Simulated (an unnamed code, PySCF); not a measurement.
Energy difference R1 + 2 R2 → P1, each structure at its B3LYP-D3(BJ)/def2-TZVP stationary point, reached from a drawn start (curvature not checked).
R1: O2Ti (SMILES [O]=[Ti]=[O]), charge 0, multiplicity 1.
P1: H4O4Ti (SMILES [OH][Ti]([OH])([OH])[OH]), charge 0, multiplicity 1.
R2, H2O (SMILES O) (charge 0, multiplicity 1, Z-matrix in Å and degrees):
```
O
H 1 0.9627
H 1 0.9627 2 105.24
```

P less R. No zero-point or thermal terms; no spin–orbit coupling. One arrangement of each flexible species, with no search for the lowest.

Correlated levels freeze the cores. CBS: X⁻³ extrapolation of the correlation energy, Hartree–Fock from the larger set.

Run with the unnamed code (Gaussian basis) for Hartree–Fock, density functionals and correlated methods; PySCF for M06-2X and the D3/D4 terms. No computed number here is a measurement.

```json
[
 {"level": "revPBE/def2-TZVPP", "reaction energy (kcal/mol)": "-105.63"},
 {"level": "B3LYP/def2-TZVPP", "reaction energy (kcal/mol)": "-121.32"},
 {"level": "PBE0-D3(BJ)/def2-TZVPP", "reaction energy (kcal/mol)": "-125.40"},
 {"level": "BHLYP/def2-TZVPP", "reaction energy (kcal/mol)": "-135.88"},
 {"level": "BHLYP-D4/def2-TZVPP", "reaction energy (kcal/mol)": "-139.10"},
 {"level": "M06-2X/def2-TZVPP", "reaction energy (kcal/mol)": "-137.66"},
 {"level": "CAM-B3LYP-D4/def2-TZVPP", "reaction energy (kcal/mol)": "___"},
 {"level": "MP2/def2-QZVPP", "reaction energy (kcal/mol)": "___"},
 {"level": "MP2/CBS(def2-TZVPP, def2-QZVPP)", "reaction energy (kcal/mol)": "___"}
]
```

**Question.** What belongs in the gaps?

**Answer.** 
- CAM-B3LYP-D4/def2-TZVPP, reaction energy (kcal/mol): -130.96
- MP2/def2-QZVPP, reaction energy (kcal/mol): -101.12
- MP2/CBS(def2-TZVPP, def2-QZVPP), reaction energy (kcal/mol): -101.11

The unnamed code is an electronic-structure program.
